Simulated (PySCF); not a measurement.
Values are calculated unless marked as measured or tabulated.
GaAs2H5N

The system: GaAs2H5N, a small molecule (built as: end group NH); neutral, doublet. The structure, one conformer, was relaxed in the gas phase by PBE0-D3(BJ)/def2-SVP. No frequency run checks that it is a minimum.

SMILES: [NH][Ga]([AsH2])[AsH2]

```xyz
9

As   -0.354    1.755    1.502
Ga   -0.057   -0.342    0.318
As    1.947   -0.901   -0.932
N    -1.445   -1.565    0.333
H    -1.806    1.846    1.048
H     0.153    2.552    0.306
H     1.123   -1.553   -2.036
H     1.946    0.458   -1.626
H    -1.464   -2.273    1.078
```
(Å; atoms numbered from 1)

EPR values by unrestricted B3LYP, IGLO-III on N, def2-TZVP-core on As Ga, pcH-1 on H (-core: s and p functions uncontracted, three tight s functions added).

(1) Predict g and the largest hyperfine couplings. Where does the spin sit?

(2) How do the isotropic couplings move with BHandHLYP?

Answers

(1) g = 1.9973, 2.0026, 2.0049. The spin sits on N4 (99 %, bonded to 1 Ga + 1 H) by Mulliken populations.
| atom | isotope | isotropic (MHz) | dipolar, principal values (MHz) |
| --- | --- | --- | --- |
| Ga2 | 69Ga | -176.9 | -6.7, -0.7, 7.4 |
| N4 | 14N | 28.2 | -41.1, -38.4, 79.5 |
| H9 | 1H | -53.5 | -50.1, -8.4, 58.5 |
| As3 | 75As | -13.5 | -20.8, -19.4, 40.2 |
| As1 | 75As | -13.0 | -20.5, -19.0, 39.5 |
| H5 | 1H | -2.1 | -2.4, -0.9, 3.3 |

(2) Ga2 -176.9 to -195.3 MHz, N4 28.2 to 38.5 MHz, H9 -53.5 to -64.0 MHz, As3 -13.5 to -3.9 MHz.

Hyperfine couplings lack scalar relativity, which matters from Cu on.

The 2 runs behind this took 16 min in all, one thread each of Arm Neoverse V2 on a shared host, launched as `OMP_NUM_THREADS=1 python cluster_run.py task.json out`.
